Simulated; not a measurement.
methylselanylethene (C3H6Se), SMILES [Se](C)C=C.

The structure is a stationary point at B3LYP-D3(BJ)/def2-SVP. One conformer was computed; it need not be the lowest.

Two levels are set side by side: PBE/def2-SVPD and PBE0/def2-SVPD. Energy differences of separate SCF runs at the same geometry; the states with an electron removed or added have multiplicity 2 and 2. Differences are taken from unrounded values.

```
quantity                           PBE0
---------------------------------  ----
vertical ionisation energy (eV)    8.09
vertical singlet–triplet gap (eV)  3.66
```

Question: What does PBE give, and how far is it from PBE0? (Estimate from the structure and the level; the computed values follow.)

Answer: 
```json
[
 {"quantity": "vertical ionisation energy (eV)", "PBE": "8.01", "PBE minus PBE0": "-0.08"},
 {"quantity": "vertical singlet–triplet gap (eV)", "PBE": "3.61", "PBE minus PBE0": "-0.05"}
]
```

Here PBE gives about what the other level gives.
